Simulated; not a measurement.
Coulomb parameter of the 4d shell of the molybdenum ion Mo2+ in the model configuration [Kr] 4d3 5p1, as a second difference U = [E(n + 0.25) + E(n - 0.25) - 2 E(n)] / (0.25)^2 with all orbitals relaxed. "Bare": the charge of the atom changes with n. "Screened": the 5p shell takes up the change at fixed total charge, which measures U(4d,4d) + U(5p,5p) - 2 U(4d,5p). Method: scalar-relativistic Kohn-Sham, LDA (Slater exchange, Perdew-Wang correlation), spin-unpolarised, spherical densities, finite nucleus; Fermi nuclear charge, rms radius 4.4091 fm; computed with a radial shooting solver on a logarithmic mesh with Libxc functionals. Estimate both.

Answer. U(bare) = 11.726 eV, U(screened by 5p) = 2.304 eV, against the Slater integral F0(4d,4d) = 14.941 eV with frozen orbitals.

Run times: 5 timed runs behind this needed 0.14 to 0.15 s of wall time each (median 0.15 s), on one thread (processor not recorded).
